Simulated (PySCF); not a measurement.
Spinor energies of No⁹⁰⁺ (nobelium, charge +90)

Start: [Ne] 3s2. Calculated with PySCF 2.14 in an even-tempered Gaussian basis (16 s from 15 bohr⁻², ratio 2.6; 15 p from 19 bohr⁻², ratio 2.6; 6 d from 20 bohr⁻², ratio 2.8; 4 f from 260 bohr⁻², ratio 2.8): generalised Hartree-Fock with the X2C-1e Hamiltonian and a Gaussian nucleus; spin-orbit coupling (SO) screened by Boettger's factors.

```csv
spinor shell,electrons,"ε, screened SO (eV)",weight of nominal j (screened SO),"rms radius, screened SO (bohr)"
1s1/2,2,-159934.4,1.000,0.0129
2s1/2,2,-38701.1,1.000,0.0518
2p1/2,2,-37849.0,1.000,0.0429
2p3/2,4,-31211.1,1.000,0.0534
3s1/2,2,-15650.6,1.000,0.126
```

```json
{"quantity": "E (hartree)", "screened SO": "-24399.17454"}
{"quantity": "M_J", "screened SO": "0"}
{"quantity": "⟨J²⟩", "screened SO": "0.000"}
{"quantity": "⟨L²⟩", "screened SO": "0.164"}
{"quantity": "⟨S²⟩", "screened SO": "0.164"}
```

Breit and QED terms are absent; they matter most for the inner s and p1/2 levels.

Densities and radii are taken from the X2C orbitals without a picture-change correction, which distorts them close to the nucleus.
